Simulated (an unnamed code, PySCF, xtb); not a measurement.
Energy difference R1 + R2 → P1 + P2, each structure at its B3LYP-D3(BJ)/def2-SVP stationary point, reached from a drawn start (curvature not checked).
R1: Cl5Nb (SMILES [Cl][Nb]([Cl])([Cl])([Cl])[Cl]), charge 0, multiplicity 1.
P1, Cl4H2NNb (SMILES [NH2][Nb]([Cl])([Cl])([Cl])[Cl]) (charge 0, multiplicity 1, Z-matrix in Å and degrees):
```
Nb
N 1 1.9513
H 2 1.0179 1 123.51
H 2 1.0179 3 112.97 1 -180.00
Cl 1 2.3060 2 119.51 3 89.91
Cl 1 2.3061 2 119.57 3 -90.09
Cl 1 2.3400 2 84.83 3 179.93
Cl 1 2.3401 2 84.84 3 -0.10
```
P2: HCl (SMILES Cl), charge 0, multiplicity 1.
R2, NH3 (SMILES N) (charge 0, multiplicity 1):
```csv
atom,x (Å),y (Å),z (Å)
N,0.0000,0.0000,0.3063
H,0.0000,0.9375,-0.1021
H,0.8119,-0.4688,-0.1021
H,-0.8119,-0.4688,-0.1021
```

| level | reaction energy (kcal/mol) |
|---|---|
| GFN1-xTB | 28.37 |
| GFN2-xTB | 18.95 |
| HF/def2-SVP | 0.78 |
| HF/def2-TZVPP | 2.76 |
| HF/def2-QZVPP | 3.22 |
| SVWN5/def2-TZVPP | 6.18 |
| PBE/def2-TZVPP | 7.99 |
| PBE-D3(BJ)/def2-TZVPP | 7.99 |
| PBE-D4/def2-TZVPP | 7.92 |
| BLYP/def2-TZVPP | 7.76 |
| BLYP-D3(BJ)/def2-TZVPP | 8.14 |
| BLYP-D4/def2-TZVPP | 7.57 |
| r2SCAN/def2-TZVPP | 7.39 |
| r2SCAN-D3(BJ)/def2-TZVPP | 7.36 |
| r2SCAN-D4/def2-TZVPP | 7.32 |
| B3LYP/def2-TZVPP | 6.53 |
| B3LYP-D3(BJ)/def2-TZVPP | 6.90 |
| B3LYP-D4/def2-TZVPP | 6.50 |
| PBE0/def2-TZVPP | 6.59 |
| PBE0-D3(BJ)/def2-TZVPP | 6.70 |
| PBE0-D4/def2-TZVPP | 6.55 |
| M06-2X/def2-TZVPP | 3.66 |
| wB97X-V/def2-TZVPP | 3.90 |
| wB97M-V/def2-TZVPP | 4.63 |
| MP2/def2-SVP | 4.55 |
| MP2/def2-TZVPP | 6.34 |
| MP2/def2-QZVPP | 6.82 |
| MP2/CBS(def2-TZVPP, def2-QZVPP) | 6.84 |
| SCS-MP2/def2-SVP | 3.62 |
| SCS-MP2/def2-TZVPP | 5.26 |
| SCS-MP2/def2-QZVPP | 5.67 |
| CCSD/def2-SVP | 1.95 |
| CCSD/def2-TZVPP | 3.16 |
| CCSD(T)/def2-SVP | 3.47 |
| CCSD(T)/def2-TZVPP | 4.66 |
| MP2/CBS(def2-TZVPP, def2-QZVPP) + ΔCCSD(T)/def2-TZVPP | 5.17 |

P less R. No zero-point or thermal terms; no spin–orbit coupling.

Frozen-core correlation throughout. CBS(a, b) extrapolates the correlation energy as X⁻³ and adds the Hartree–Fock energy of set b.

Codes used: unnamed code (Gaussian basis) for Hartree–Fock, density functionals and correlated methods; PySCF for M06-2X and the D3/D4 terms; xtb for the GFN methods. Each number belongs to the level named beside it. Elements past Kr take the def2 small-core potentials, without spin–orbit coupling.

The unnamed code is an electronic-structure program.
